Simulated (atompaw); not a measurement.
## sulfur PAW (atompaw): all-electron and pseudo phase curves

| Quantity | Value |
| --- | --- |
| Element | S |
| Generator | atompaw 4.2.0.5 |
| Type | PAW |
| Functional | LDA (PW92) |
| Relativity | scalar-relativistic |
| Frozen core | [He] |
| Valence charge | 14 |
| Reference configuration | 2s2 2p6 3s1.75 3p4.25 |
| Partial waves | 2s (bound): rc 0.75 bohr; 3s (bound): rc 0.75 bohr; 2p (bound): rc 0.55 bohr; 3p (bound): rc 0.70 bohr |
| Local potential | bessel scheme, radius 0.65 bohr |
| Core correction | smooth core density matched at 0.75 bohr |
| Augmentation charge | sinc compensation charge, radius 0.74 bohr; PAW radius 0.75 bohr; waves and projectors: custom polynom vanderbiltortho |

The phase is arctan(r·u′/u) with u = r·R(r), unwrapped; energies in Ry, scanned from -18 to 5 Ry. A pole is an energy at which the radial function vanishes at the test radius. The pseudo phase is shifted by a multiple of π to meet the all-electron one at the reference energy, and phase errors are pseudo minus all-electron; the curves can meet again beyond the range given. Levels narrower than the energy grid can be missing from the lists of poles.

```
channel  radius (bohr)  reference energy (Ry)  poles, all-electron  poles, pseudo  unbroken range about the reference energy with phases within 0.05 rad  phase error 1 Ry above the reference energy (rad)
      s           0.75                  -1.28               -10.45         -10.45                                                        the whole range                                             +0.000
      p           0.75                  -0.53                -7.80          -7.80                                                        the whole range                                             +0.000
```

Phases in the s channel:

```csv
E (Ry),all-electron,pseudo
-18.00,-0.203,-0.203
-17.04,-0.658,-0.658
-16.08,-0.986,-0.986
-15.12,-1.193,-1.193
-14.16,-1.327,-1.327
-13.20,-1.419,-1.419
-12.24,-1.485,-1.485
-11.28,-1.536,-1.536
-10.32,-1.576,-1.576
-9.36,-1.609,-1.609
-8.40,-1.637,-1.637
-7.44,-1.662,-1.662
-6.48,-1.684,-1.684
-5.52,-1.704,-1.704
-4.56,-1.723,-1.723
-3.60,-1.741,-1.741
-2.64,-1.759,-1.759
-1.68,-1.776,-1.776
-0.72,-1.793,-1.793
0.24,-1.810,-1.810
1.20,-1.828,-1.828
2.16,-1.846,-1.846
3.12,-1.865,-1.865
4.08,-1.886,-1.886
```

The atompaw run behind this needed 1.4 s of wall time on one thread (processor not recorded).
